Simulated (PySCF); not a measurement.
One formula, C6H12SSi2, several structures.

PySCF, CAM-B3LYP/def2-SVPD, density fitting, gas phase; each molecule at its own PBE0-D3(BJ)/def2-SVP geometry, one conformer. Singlet excitations by full TDDFT with frozen cores, triplets by Tamm–Dancoff TDDFT and ionisation energies by ΔSCF, from the lowest of the holes tried. 

Torsions of the conformers computed, which needn't be the lowest (atom-mapped SMILES):
- `[CH:1]#[C:2][Si@@H:3]([S:4][SiH3:5])[CH:6]1[CH2:7][CH2:8][CH2:9]1`: C2–Si3–S4–Si5 -50°, C2–Si3–C6–C7 172°
- `[CH2:1]=[C:2]([CH3:3])[Si@@H:4]([C:5]#[C:6][SiH3:7])[S:8][CH3:9]`: C1–C2–Si4–C5 -4°, C2–Si4–S8–C9 -60°
- `[CH2:1]=[C:2]([CH3:3])[CH2:4][C:5]#[C:6][SiH2:7][S:8][SiH3:9]`: C1–C2–C4–C5 121°, C6–Si7–S8–Si9 -49°
- `[CH3:1][CH2:2][Si@H:3]([SiH3:4])[c:5]1[cH:6][cH:7][cH:8][s:9]1`: C1–C2–Si3–Si4 177°, C2–Si3–C5–C6 -137°
- `[SiH3:1][CH2:2][CH2:3][SiH2:4][c:5]1[cH:6][cH:7][cH:8][s:9]1`: Si1–C2–C3–Si4 180°, C2–C3–Si4–C5 179°, C3–Si4–C5–C6 106°

Reference: `C#C[Si@@H](S[SiH3])C1CCC1`, with HOMO energy -8.57 eV, LUMO energy 0.47 eV, lowest singlet excitation 5.84 eV, lowest triplet excitation 4.84 eV, mean polarisability 140.3 au, dipole moment 1.48 D and vertical ionisation energy 9.19 eV.

Changes against it:

```tsv
molecule	Δ electronic energy (kcal/mol)	Δ HOMO energy (eV)	Δ LUMO energy (eV)	Δ lowest singlet excitation (eV)	Δ lowest triplet excitation (eV)	Δ mean polarisability (au)	Δ dipole moment (D)	Δ vertical ionisation energy (eV)
CC[Si@H]([SiH3])c1cccs1	-18.3	+0.59	-0.26	-0.47	-1.24	+5.2	-0.56	-0.69
[SiH3]CC[SiH2]c1cccs1	-15.7	+0.42	-0.24	-0.33	-1.20	+3.7	-0.52	-0.49
```

Rows whose labels were lost:

| row | Δ electronic energy (kcal/mol) | Δ HOMO energy (eV) | Δ LUMO energy (eV) | Δ lowest singlet excitation (eV) | Δ lowest triplet excitation (eV) | Δ mean polarisability (au) | Δ dipole moment (D) | Δ vertical ionisation energy (eV) |
| --- | --- | --- | --- | --- | --- | --- | --- | --- |
| P | +4.2 | +0.37 | -0.34 | -0.53 | -0.70 | +7.7 | +0.37 | -0.34 |
| Q | -4.6 | -0.01 | -0.14 | -0.18 | -0.54 | +5.3 | +0.77 | +0.02 |

Task: Which row belongs to which of `C=C(C)[Si@@H](C#C[SiH3])SC` and `C=C(C)CC#C[SiH2]S[SiH3]`?

Result: P = `C=C(C)[Si@@H](C#C[SiH3])SC` and Q = `C=C(C)CC#C[SiH2]S[SiH3]`. P and Q are told apart most clearly by the electronic energy (+4.2 against -4.6 kcal/mol).

Task: Which row has the smallest HOMO–LUMO gap and which the largest, and does the HOMO or the LUMO shift more there?

Result: Smallest, counted from the reference: `CC[Si@H]([SiH3])c1cccs1`, -0.85 eV (HOMO +0.59, LUMO -0.26), the larger shift being that of the HOMO. Largest: Q, -0.13 eV (HOMO -0.01, LUMO -0.14), the larger shift being that of the LUMO. The gap of the reference itself lies above all of them.

Timing: 5 timed runs behind this (TDDFT CAM-B3LYP/def2-SVPD; inputs of 21 atoms) needed 6.9 to 22 min of wall time each (median 11 min), on one thread of Arm Neoverse N1 or Arm Neoverse V2. The hosts were shared, so the times are rough.
